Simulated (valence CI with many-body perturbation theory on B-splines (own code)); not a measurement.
Results of a calculation; reference values are marked as such.
## Level structure of Fr⁶⁺

Level of theory: relativistic CI+MBPT: three valence electrons over a frozen Dirac-Fock core [Xe] 4f14 5d10, radial functions for each j: 9 s, 9 p, 8 d, 6 f, 3 g, 1 h, with the one-electron correlation potential Σ1, the two-electron term Σ2, the three-electron term Σ3, Breit, model QED; selected CI, second order for the rest, scaled by the run's own slope (own B-spline code, finite nucleus).

Against measured spectra of neutral and singly charged lanthanides and actinides this method errs by a few hundred cm⁻¹ within a configuration and by up to about 5,000 between configurations. No measured levels were compared; by estimate levels hold to about 250 cm⁻¹ or 0.2 % of their energy and the worst to 1 %, as in measured heavy ions of charge 2 to 7; those with d or f electrons hold less well. The list stops below the first excitations out of the core.

Levels 1 to 28 of 28, with energies above the lowest level, (6s^2 6p1/2) J=1/2. "Leading %" is the weight of the configuration and term that name the level; weights of strongly mixed levels are sums over their largest components and can fall short, so below about 35 % the name and the second component can differ from the true leading terms, or belong to a minority configuration. In the jj column 3d3/2^4 stands for four electrons in 3d with j = 3/2.

| No. | Configuration | Term | J | E (eV) | Leading % | Leading jj | g |
| --- | --- | --- | --- | --- | --- | --- | --- |
| 1 | 6s²6p | ²P° | 1/2 | 0.000 | 99 | 6s^2 6p1/2 (99 %) | 0.665 |
| 2 | 6s²6p | ²P° | 3/2 | 6.733 | 98 | 6s^2 6p3/2 (98 %) | 1.334 |
| 3 | 6s6p² | ⁴P | 1/2 | 14.518 | 74 | 6s 6p1/2^2 (89 %) | 2.405 |
| 4 | 6s6p² | ⁴P | 3/2 | 19.324 | 94 | 6s 6p1/2 6p3/2 (98 %) | 1.687 |
| 5 | 6s6p² | ⁴P | 5/2 | 20.705 | 53 | 6s 6p1/2 6p3/2 (92 %) | 1.411 |
| 6 | 6s6p² | ²D | 3/2 | 22.555 | 71 | 6s 6p1/2 6p3/2 (87 %) | 0.923 |
| 7 | 6s6p² | ²P | 1/2 | 23.485 | 73 | 6s 6p1/2 6p3/2 (87 %) | 1.128 |
| 8 | 5f6s² | ²F° | 5/2 | 24.949 | 98 | 5f5/2 6s^2 (98 %) | 0.856 |
| 9 | 5f6s² | ²F° | 7/2 | 25.204 | 98 | 5f7/2 6s^2 (98 %) | 1.143 |
| 10 | 6s6p² | ⁴P | 5/2 | 26.647 | 41 | 6s 6p3/2^2 (74 %) | 1.366 |
| 11 | 6s²6d | ²D | 3/2 | 27.852 | 84 | 6s^2 6d3/2 (84 %) | 0.862 |
| 12 | 6s²6d | ²D | 5/2 | 29.482 | 72 | 6s^2 6d5/2 (72 %) | 1.223 |
| 13 | 6s6p² | ²S | 1/2 | 30.472 | 68 | 6s 6p3/2^2 (91 %) | 1.815 |
| 14 | 6s6p² | ²P | 3/2 | 30.774 | 67 | 6s 6p3/2^2 (87 %) | 1.195 |
| 15 | 6s²7s | ²S | 1/2 | 32.787 | 95 | 6s^2 7s (95 %) | 1.991 |
| 16 | 5f6s6p | ⁴G | 5/2 | 37.553 | 72 | 5f5/2 6s 6p1/2 (97 %) | 0.682 |
| 17 | 6p³ | ²P° | 3/2 | 37.753 | 34 | 6p1/2^2 6p3/2 (84 %) | 1.297 |
| 18 | 5f6s6p | ⁴G | 7/2 | 38.090 | 47 | 5f7/2 6s 6p1/2 (66 %) | 1.120 |
| 19 | 6s²7p | ²P° | 1/2 | 38.583 | 97 | 6s^2 7p1/2 (97 %) | 0.666 |
| 20 | 5f6s6p | ²F | 7/2 | 38.674 | 37 | 5f5/2 6s 6p1/2 (48 %) | 1.195 |
| 21 | 5f6s6p | ⁴F | 5/2 | 38.986 | 42 | 5f7/2 6s 6p1/2 (49 %) | 1.097 |
| 22 | 5f6s6p | ⁴G | 9/2 | 39.085 | 43 | 5f7/2 6s 6p1/2 (91 %) | 1.221 |
| 23 | 5f6s6p | ⁴F | 3/2 | 39.108 | 71 | 5f5/2 6s 6p1/2 (87 %) | 0.561 |
| 24 | 5f6s6p | ²F | 5/2 | 40.255 | 49 | 5f5/2 6s 6p1/2 (50 %) | 0.974 |
| 25 | 5f6s6p | ²G | 7/2 | 40.292 | 59 | 5f7/2 6s 6p1/2 (79 %) | 1.012 |
| 26 | 6s6p6d | ⁴F° | 3/2 | 40.410 | 78 | 6s 6p1/2 6d3/2 (92 %) | 0.551 |
| 27 | 6s²7p | ²P° | 3/2 | 40.884 | 95 | 6s^2 7p3/2 (95 %) | 1.331 |
| 28 | 6s6p6d | ⁴F° | 5/2 | 41.108 | 51 | 6s 6p1/2 6d3/2 (83 %) | 1.073 |

The ionisation energy to 6s² ¹S0 of the next ion comes out as 80.677 eV (NIST: 80 ± 2 eV (theoretical)). All 28 levels together are meant to be complete up to 41.178 eV.

Time and hardware: the run behind this took 96 s of wall time on one thread of Arm Neoverse V2. The host was shared with other jobs.
